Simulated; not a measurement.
Values are calculated unless marked as measured or tabulated.
Q: Ionisation of the neptunium ion Np+, [Rn] 5f4 6d1 7s1, to Np2+, [Rn] 5f5, under several functionals. Scalar-relativistic Kohn-Sham, spin-polarised, spherical densities, finite nucleus; open shells are filled with parallel spins first (spin-orbit coupling, left out, can overturn this in heavy ions); a radial shooting solver on a logarithmic mesh with Libxc functionals. The NIST Atomic Spectra Database gives 11.5 eV (semi-empirical). Rank these functionals by the error of their Delta-SCF ionisation energy: LDA (Slater exchange, Perdew-Wang correlation); PBEsol; HCTH/407; RPBE; exchange-only r2SCAN; PBE; TASK exchange with Perdew-Wang LDA correlation.

A: From best to worst: LDA (Slater exchange, Perdew-Wang correlation) 10.298 eV (-1.202); PBEsol 10.042 eV (-1.458); PBE 10.040 eV (-1.460); RPBE 9.884 eV (-1.616); exchange-only r2SCAN 9.388 eV (-2.112); HCTH/407 9.037 eV (-2.463); TASK exchange with Perdew-Wang LDA correlation 8.717 eV (-2.783). Open shells are spherical and high-spin; term and fine-structure splittings are not resolved. Spin-orbit splitting is averaged out at the scalar-relativistic level.

Timing: 14 timed runs behind this took 0.3 to 0.43 s of wall time each (median 0.33 s), on one thread of Arm Neoverse V2. The hosts were shared with other jobs, which can slow a run.
